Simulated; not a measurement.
Reaction (redistribution): `[SiH3][SiH2]OBCl` + `SCO[SiH2]S` → `[SiH3][SiH2]O[SiH2]S` + `SCOBCl`

Isolated molecules relaxed with PBE0-D4/def2-TZVP; ΔE leaves out vibrations. CCSD(T)/CBS adds triple-zeta CCSD(T) − MP2 to the extrapolated MP2 energy (def2 sets, frozen cores). DFT in def2-TZVPP. B3LYP here is the variant with VWN-RPA as its local correlation; programs differ in this. Each species was taken in one conformer, which may not be the lowest.

`[SiH3][SiH2]OBCl`:

```xyz
11

Si    0.671   -0.371   -1.585
Si    0.807   -0.553    0.750
O    -0.451    0.229    1.518
B    -1.494    0.926    1.059
Cl   -2.637    1.615    2.200
H     1.832   -1.101   -2.164
H    -0.586   -0.981   -2.092
H     0.733    1.052   -2.011
H     2.064    0.051    1.257
H     0.753   -1.975    1.175
H    -1.691    1.107   -0.107
```

`SCO[SiH2]S`:

Z-matrix (Å, degrees):
```
C
O 1 1.402
S 1 1.807 2 114.4
H 1 1.094 2 111.7 3 -124.3
H 1 1.091 2 108.1 3 116.5
Si 2 1.641 1 124.4 3 97.6
H 3 1.343 1 96.1 2 -76.6
S 6 2.135 2 114.0 1 -56.5
H 6 1.476 2 104.6 1 -179.0
H 6 1.485 2 111.2 1 59.0
H 8 1.345 6 94.6 2 -64.7
```

`[SiH3][SiH2]O[SiH2]S`:

```xyz
13

Si   -1.000   -1.716    1.035
Si    0.528   -1.153   -0.654
O     0.235    0.351   -1.266
Si   -0.076    1.861   -0.732
S     0.998    2.340    1.046
H    -2.389   -1.723    0.502
H    -0.680   -3.076    1.551
H    -0.926   -0.744    2.158
H     1.917   -1.213   -0.122
H     0.421   -2.109   -1.787
H     0.279    2.790   -1.827
H    -1.499    1.990   -0.338
H     2.193    2.403    0.435
```

`SCOBCl`:

Z-matrix (Å, degrees):
```
C
O 1 1.412
S 1 1.799 2 113.6
H 1 1.093 2 111.2 3 118.6
H 1 1.088 2 107.2 3 -121.9
B 2 1.342 1 120.7 3 -90.2
H 3 1.343 1 96.3 2 -68.9
Cl 6 1.750 2 118.1 1 177.9
H 6 1.194 2 122.5 1 -3.0
```

```tsv
level	ΔE (kcal/mol)
PBE-D4	-3.5
B3LYP-D4	-4.0
B2PLYP	-4.2
PBE	-3.6
PBE0	-3.9
MP2/def2-TZVPP	-4.1
CCSD(T)/def2-TZVPP	-4.3
HF/def2-QZVPP	-5.3
```

(1) What does CCSD(T)/CBS give? (Estimate.)

Largest T1 diagnostic among the species: 0.013.

Answers

(1) The program gave: -4.1 kcal/mol. The listed levels differ from it by 0.6, 0.1, -0.1, 0.5, 0.2, 0.0, -0.2, -1.2 kcal/mol.

In def2-TZVPP, CCSD(T) changes the Hartree–Fock value by +0.9 kcal/mol (the triples alone add +0.2 kcal/mol) and MP2 changes it by +1.1 kcal/mol.

CCSD(T)/CBS has its own doubt, a few kJ/mol and more with outer-core shells, so smaller differences from it don't rank the levels.

Wall times of runs on species here (9 to 13 atoms): PBE-D4/def2-TZVPP single point (4 runs), 2.1 to 4 s each; PBE0-D4/def2-TZVPP single point (4 runs), 2.7 to 6 s each; B3LYP-D4/def2-TZVPP single point (4 runs), 4 to 9.5 s each; MP2/def2-QZVPP single point (4 runs), 16 to 43 s each; PBE0-D4/def2-TZVP relaxation (4 runs), 23 s to 2.9 min each; CCSD(T)/def2-TZVPP single point (4 runs), 62 s to 16 min each. They ran on 4 threads of Arm Neoverse V1 or Intel Xeon 6975P-C. The hosts were shared with other jobs. The program was a development build.
